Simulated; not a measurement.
All-electron atom: the fermium ion Fm56+ in [Ar] 3d10 4s1 4p6 4d8 5d1 (not the ground configuration). All-electron calculation, scalar-relativistic Kohn-Sham, LDA (Slater exchange, Perdew-Wang correlation), spin-polarised, spherical densities, finite nucleus; open shells are filled with parallel spins first (spin-orbit coupling, left out, can overturn this in heavy ions); Fermi nuclear charge, rms radius 5.89 fm (estimated from 0.836 A^(1/3) + 0.57 fm). Program: a radial shooting solver on a logarithmic mesh with Libxc functionals.

Normalised radial functions P(r) = r R(r), r in bohr:

```
   r/bohr * 4s down, o 4f up (the largest magnitude, 2.21, reaches the edge; | marks zero, & curves that meet)
0.0007354                             o   *
  0.00108                             o    *
 0.001572                             o     *
 0.002309                             o       *
 0.003389                             o       *
 0.004976                             o       *
 0.007306                             o      *
  0.01064                             o  *
  0.01562                          *  o
  0.02293                   *         o
  0.03367                 *           |o
  0.04943                        *    | o
  0.07258                             |     o    *
   0.1057                             |           o    *
   0.1552                          *  |                     o
   0.2278  *                          |                         o
   0.3345       *                     |                  o
   0.4911                        *    |     o
   0.7153                             *o
     1.05                             &
    1.542                             &
```

4s down (empty): eigenvalue -4553.9 eV, 3 radial nodes at r = 0.0132, 0.0560, 0.150 bohr, <r> = 0.262 bohr, 90 % of the charge inside 0.372 bohr. 4f up (empty): eigenvalue -3229.7 eV, 0 radial nodes, <r> = 0.254 bohr, 90 % of the charge inside 0.376 bohr.

The calculation behind this took 0.27 s of wall time on one thread (processor not recorded).
